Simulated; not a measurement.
Reactions of C2H8OSSi (`OCC[SiH2]S`).

Calculated with an electronic-structure code (gas phase, PBE0-D4/def2-TZVP geometries, no zero-point term in ΔE). CCSD(T)/CBS adds triple-zeta CCSD(T) − MP2 to the extrapolated MP2 energy (def2 sets, frozen cores). This one scheme is used for every species, atoms too. DFT in def2-TZVPP. No spin–orbit coupling; open shells (•) take unrestricted orbitals. Spin–orbit coupling would lower the free atoms: a little for C, O, S, Si. For Se outer-core shells are correlated without core-valence functions, so the limit isn't a true one: a few kJ/mol of doubt a bond, and 10 to 20 or more in all where bonds break to atoms. Scalar relativity is left out up to krypton. One conformer a species, not always the lowest.

| reaction | r2SCAN-D4 (kJ/mol) | ωB97M-V (kJ/mol) | HF/CBS(def2) (kJ/mol) |
| --- | --- | --- | --- |
| `OCC[SiH2]S` + H₂Se → `S[SiH2]C[SeH]` + CH₃OH | 23 | 25 | 18 |
| `OCC[SiH2]S` + H₂O → `OCC[SiH2]O` + H₂S | -37 | -39 | -55 |
| `OCC[SiH2]S` + CH₄ → `CCC[SiH2]S` + H₂O | -26 | -27 | -25 |
| `OCC[SiH2]S` + CH₃SH → `CS[SiH2]S` + ethanol | -69 | -62 | -66 |
| `OCC[SiH2]S` → `OCSC[SiH3]` | 109 | 111 | 116 |
| `OCC[SiH2]S` + HCl → `OCC[SiH2]Cl` + H₂S | -36 | -37 | -50 |
| `OCC[SiH2]S` + `BO` → `BO[SiH2]S` + ethanol | -88 | -86 | -118 |
| `OCC[SiH2]S` + H₂ → ethanol + `[SiH3]S` | -15 | -15 | -51 |
| `OCC[SiH2]S` → 2 C• + 8 H• + O• + S• + Si• | 4623 | 4635 | 3376 |
| `OCC[SiH2]S` + `[OH][AlH2]` → `[AlH2][O][SiH2]S` + ethanol | -120 | -118 | -152 |

(1) Give the CCSD(T)/CBS values in the same order. (Estimate.)

Largest T1 diagnostic: 0.014, for `BO`.

Results:

(1) The calculation gave: 20, -35, -36, -65, 111, -35, -89, -15, 4623, -120 kJ/mol.

Wall times of runs on species here (2 to 15 atoms): PBE0-D4/def2-TZVPP single point (21 runs), 0.05 to 4.5 s each on 2 to 4 threads, plus one NVIDIA H100 GPU for one of the runs; PBE0-D4/def2-TZVP vibrational analysis (17 runs), 0.15 s to 3.6 min each on 2 to 4 threads. They ran on various AMD EPYC, Arm Neoverse and Intel Xeon processors (where recorded). Some hosts and some GPUs were shared, so the times are rough. The program was a development build.
